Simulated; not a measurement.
Basis sets compared for cis-Ru(CN)2(CO)4 (RuC₆N₂O₄). Total charge 0; singlet. Geometry PBE-D4/def2-SVP. The program on 2 threads of AMD EPYC 7R13 on a shared host and a share (18 GiB) of an NVIDIA H100 80GB HBM3; times are rough, and most runs start from earlier orbitals.

```csv
atom,x (Å),y (Å),z (Å)
Ru1,0.059,-0.146,-0.042
C2,0.333,1.795,-0.663
N3,0.512,2.894,-1.041
C4,-0.287,-1.953,0.637
O5,-0.507,-3.001,1.053
C6,-1.289,0.557,1.341
N7,-2.065,0.927,2.143
C8,1.363,-0.694,-1.401
O9,2.130,-0.989,-2.204
C10,1.416,0.271,1.314
O11,2.172,0.580,2.116
C12,-1.464,-0.153,-1.280
O13,-2.371,-0.088,-1.974
```

In the def2 sets Ru takes a core potential; there is no spin–orbit coupling. Single mean-field runs in def2-TZVP are fitted with def2-universal-jkfit.

Binding counts from free atoms (Ru quintet, C triplet, N quartet, O triplet) in the same basis, without a counterpoise term.

```tsv
level	functions	energy (Eh)	HOMO (eV)	LUMO (eV)	binding per atom (eV)	wall time
PBE-D4/def2-SVP	199	-732.9133	-7.31	-3.58	6.32	5.5 s
PBE0-D4/def2-SVP	199	-732.8146	-8.64	-2.63	5.91	9 s
```

Q: Estimate the rows for PBE-D4/def2-TZVP, PBE0-D4/def2-TZVP (with forces).

A: 
| level | functions | energy (Eh) | HOMO (eV) | LUMO (eV) | binding per atom (eV) | wall time |
| --- | --- | --- | --- | --- | --- | --- |
| PBE-D4/def2-TZVP | 412 | -733.6755 | -7.51 | -3.76 | 6.24 | 3.4 s |
| PBE0-D4/def2-TZVP (with forces) | 412 | -733.5772 | -8.76 | -2.76 | 5.84 | 3.6 s |
